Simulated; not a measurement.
Pa4+, 87 electrons, occupied as [Rn] 5f1. Calculated with a radial shooting solver on a logarithmic mesh with Libxc functionals: Dirac Kohn-Sham, PBE, spin-unpolarised, spherical densities, point nucleus; open shells fill j = l - 1/2 first.

X-ray form factor f0, the Fourier transform of the density (f0(0) = 87):

sin(theta)/lambda (1/angstrom)  f0 (electrons)
0.05                                    86.141
0.1                                     83.733
0.15                                    80.210
0.2                                     76.103
0.25                                    71.876
0.3                                     67.834
0.4                                     60.735
0.5                                     54.831
0.6                                     49.745
0.8                                     41.350
1                                       34.926
1.25                                    28.759
1.5                                     23.908
2                                       17.448

Time and hardware: the run behind this needed 0.18 s (wall time) on one thread (processor not recorded).
